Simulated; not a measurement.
The numbers below are computed, except where a source is named.
Species: the americium ion Am+. Configuration: [Rn] 5f6 6d1 7s1 (not the ground configuration). Code: a radial shooting solver on a logarithmic mesh with Libxc functionals. Model: scalar-relativistic Kohn-Sham, PBE, spin-polarised, spherical densities, point nucleus; open shells are filled with parallel spins first (spin-orbit coupling, left out, can overturn this in heavy ions).

Normalised radial functions P(r) = r R(r), r in bohr:

| r | 6s down | 6p down |
|---|---|---|
| 0.001371 | 0.0899 | 0.0040 |
| 0.001873 | 0.1055 | 0.0066 |
| 0.002579 | 0.1210 | 0.0108 |
| 0.003552 | 0.1331 | 0.0177 |
| 0.004852 | 0.1374 | 0.0283 |
| 0.006682 | 0.1274 | 0.0447 |
| 0.009129 | 0.0963 | 0.0679 |
| 0.01257 | 0.0358 | 0.0994 |
| 0.01718 | -0.0496 | 0.1342 |
| 0.02365 | -0.1455 | 0.1625 |
| 0.03257 | -0.2032 | 0.1601 |
| 0.0445 | -0.1607 | 0.0989 |
| 0.06128 | 0.0147 | -0.0355 |
| 0.08372 | 0.2278 | -0.1840 |
| 0.1153 | 0.2627 | -0.2171 |
| 0.1588 | -0.0353 | -0.0175 |
| 0.2169 | -0.3729 | 0.2647 |
| 0.2987 | -0.2215 | 0.2597 |
| 0.4081 | 0.3608 | -0.1499 |
| 0.562 | 0.5297 | -0.4734 |
| 0.7739 | -0.1677 | -0.1514 |
| 1.057 | -0.9100 | 0.5261 |
| 1.456 | -0.9627 | 0.8984 |
| 1.989 | -0.5331 | 0.7382 |
| 2.739 | -0.1609 | 0.3636 |
| 3.742 | -0.0264 | 0.1120 |
| 5.154 | -0.0018 | 0.0176 |
| 7.097 | 0.0000 | 0.0012 |
| 9.696 | 0.0000 | 0.0000 |

6s down: eigenvalue -57.980 eV, 5 radial nodes at r = 0.0145, 0.0600, 0.154, 0.339, 0.730 bohr, <r> = 1.38 bohr, 90 % of the charge inside 1.96 bohr. 6p down: eigenvalue -29.682 eV, 4 radial nodes at r = 0.0570, 0.162, 0.371, 0.832 bohr, <r> = 1.72 bohr, 90 % of the charge inside 2.49 bohr.

Run time: the run behind this took 0.56 s of wall time on one thread (processor not recorded).
